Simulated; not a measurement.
The numbers below are computed, except where a source is named.
Problem. These are the eigenvalues of the occupied orbitals of an atom or ion with whole-number occupations (eV). Level of theory: scalar-relativistic Kohn-Sham, PBE, spin-unpolarised, spherical densities, finite nucleus; Fermi nuclear charge, rms radius of each element as measured or else 0.836 A^(1/3) + 0.57 fm (a radial shooting solver on a logarithmic mesh with Libxc functionals).

| orbital | eigenvalue |
|---|---|
| 1s | -157645.3 |
| 2s | -30979.13 |
| 2p | -24412.04 |
| 3s | -8118.126 |
| 3p | -6343.344 |
| 3d | -5089.380 |
| 4s | -2212.190 |
| 4p | -1635.689 |
| 4d | -1157.699 |
| 4f | -687.0276 |
| 5s | -523.6381 |
| 5p | -336.4957 |
| 5d | -169.5165 |
| 6s | -77.1472 |
| 6p | -33.4236 |
| 5f | -17.5131 |
| 7s | -5.8332 |
| 6d | -2.1497 |

Which element is it, and in what charge state? The configuration may be excited.

Solution. Z = 104, rutherfordium, charge 0: Rf in [Rn] 5f14 6d2 7s2. The list shows which subshells hold electrons but not how many an open one holds; the 1s level, -5793.4 hartree, gives Z - s = 107.6 by -(Z - s)^2/2, which with screening and relativity narrows Z to a few neighbours, and the depths of the outer levels then fix element, charge and occupations together.

Cost: the calculation behind this took 1.2 s (wall time) on one thread (processor not recorded).
